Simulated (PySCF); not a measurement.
silylarsine (H₅AsSi), singlet, geometry from GFN2-xTB, with bond 4-1 at 1.5 times its length.

Input for PySCF:
```python
from pyscf import gto, scf, dft

mol = gto.M(
    atom='''
Si   -1.49296222    0.17053097    0.31614310
As    0.75371282   -0.07592101   -0.21903957
H    -2.29367511   -0.77990177   -0.46688108
H    -2.16203543    2.20277576   -0.20955340
H    -1.81909019   -0.04494677    1.73089424
H     0.88634284   -1.32044560    0.60966261
H     1.19438155    0.73789324    0.96294779
''',
    basis='3-21g',
    verbose=5,
)

mf = dft.RKS(mol)
mf.xc = 'pbe0'
mf.kernel()
mo_i, mo_e, stable_i, stable_e = mf.stability(internal=True, external=True, return_status=True, nroots=6, tol=1e-6)
print('internally stable:', stable_i, ' externally stable:', stable_e)
if not stable_e:
    umf = mf.to_uhf() if not hasattr(mf, 'xc') else mf.to_uks()
    umf.scf_summary = {}
    umf.kernel(umf.make_rdm1(mo_e, umf.mo_occ))
```

### Question
What does this run give for the Mulliken (on the basis functions themselves) charges in atom order, total energy, dipole moment, HOMO-LUMO gap, number of basis functions, HOMO energy?

### Answer

```json
{
  "Mulliken (on the basis functions themselves) charges in atom order": "Si1 0.26, As2 -0.05, H3 -0.07, H4 -0.03, H5 -0.08, H6 -0.02, H7 -0.01",
  "total_energy": "-2515.556514 Ha",
  "dipole_moment": "1.34 D",
  "HOMO-LUMO gap": "6.42 eV",
  "number_of_basis_functions": "45",
  "HOMO energy": "-7.63 eV"
}
```
